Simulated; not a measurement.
Starting geometry of a relaxation: Al2(mu-H)2(OH)4 (intended: bonds 1 Al–Al, 2 Al–H, 4 Al–O, 4 H–O, counting only the shorter arm of each uneven hydrogen bridge), torsions set: O4-Al1-Al2-O9 = 60 deg.

```xyz
12

Al     1.2712    -0.0618     0.0141
Al    -1.2696     0.1244     0.0747
H     -0.1656     0.4246    -1.1215
O      2.0310     0.0338     1.4598
H      2.4093     0.1142     2.3219
O      1.9391     0.0391    -1.4767
H      2.2142     0.0445    -2.3789
H      0.0771    -1.2049     0.0425
O     -1.8818     1.5106     0.6906
H     -2.1118     2.3590     1.0361
O     -2.0702    -1.2712    -0.2248
H     -2.4425    -2.1126    -0.4381
```
Charge 0, spin multiplicity 1.

Method: PBE0/def2-TZVP, restricted as run.

After 30 energy evaluations the energy has fallen by 56.6 kcal/mol and the molecule is still Al2(mu-H)2(OH)4, its two hydrogen bridges now nearly symmetric. The longer arms have shortened: Al1–H3 (1.89 → 1.73 Å), Al2–H8 (1.89 → 1.75 Å). The end point (C1): minimum.

Final geometry:
```xyz
12

Al     1.2125     0.0009    -0.1421
Al    -1.3348    -0.1389     0.0132
H     -0.1443     0.8138    -0.8363
O      1.7968     1.1350     0.9754
H      2.5875     1.0232     1.4985
O      2.0974    -0.9584    -1.2125
H      2.7964    -0.6586    -1.7882
H      0.0448    -1.0377     0.5926
O     -2.0921     0.7385     1.2440
H     -1.6342     1.3294     1.8387
O     -2.1888    -1.0865    -1.0910
H     -3.1407    -1.1611    -1.0927
```

Another start of this set ends 17.5 kcal/mol lower at this level (bonds 1 Al–Al, 3 Al–H, 5 Al–O, 4 H–O; C1). Bonds are judged by distance (1.2 times the sum of covalent radii, 1.32 for bridging hydrogen, 1.5 where pieces are held stiffly; atoms across a flat four-ring of two O, N, S or halogen bridges, and doubly bridged s-block atoms, are not joined).
